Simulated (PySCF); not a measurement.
Geometries of 2 isomers of C4H7F3O2, from PySCF, PBE0-D3(BJ)/def2-SVP geometry optimisation, gas phase. One conformer each, no zero-point energy, no frequencies.

Question: Which is lower in electronic energy at this level?
A.
```xyz
16
angstrom
C      2.554   -0.197   -0.111
O      1.547    0.764   -0.290
C      0.466    0.318   -1.024
O     -0.270   -0.676   -0.360
C     -0.963   -0.232    0.765
C     -2.406    0.092    0.436
F     -3.052   -0.961   -0.058
F     -3.047    0.488    1.540
F     -2.497    1.077   -0.466
H      2.180   -1.090    0.419
H      3.352    0.266    0.484
H      2.976   -0.521   -1.081
H      0.780   -0.152   -1.974
H     -0.155    1.204   -1.229
H     -0.973   -1.033    1.521
H     -0.499    0.658    1.221
```
B.
```xyz
16
angstrom
C      1.805    1.209   -0.791
O      1.481    0.290    0.236
C      0.300   -0.350    0.127
C      0.108   -1.267    1.305
F      0.273   -1.102   -1.035
O     -0.711    0.617   -0.004
C     -1.968    0.217   -0.329
F     -2.569    1.245   -0.926
F     -2.672   -0.074    0.786
H      2.812    1.579   -0.564
H      1.097    2.051   -0.809
H      1.811    0.715   -1.775
H      0.959   -1.956    1.360
H      0.062   -0.667    2.222
H     -0.823   -1.837    1.201
H     -1.979   -0.663   -0.992
```

Answer: B. That is `CO[C@](C)(F)OC(F)F`, 13.9 kcal/mol below the other.

```csv
SMILES,atoms numbered as above,E (Eh),relative (kcal/mol),relative (kJ/mol),dipole (D)
CO[C@](C)(F)OC(F)F,[CH3:1][O:2][C@:3]([CH3:4])([F:5])[O:6][CH:7]([F:8])[F:9],-605.55419,0.0,0.0,1.48
COCOCC(F)(F)F,[CH3:1][O:2][CH2:3][O:4][CH2:5][C:6]([F:7])([F:8])[F:9],-605.53211,13.9,58.0,2.27
```

Of two timed runs behind this (PBE0-D3(BJ)/def2-SVP geometry optimisation; inputs of 16 atoms), the shorter needed 2.5 min of wall time and the longer 3.1 min, on one thread of Intel Xeon Platinum 8488C (where recorded). Some hosts were shared, so the times are rough.
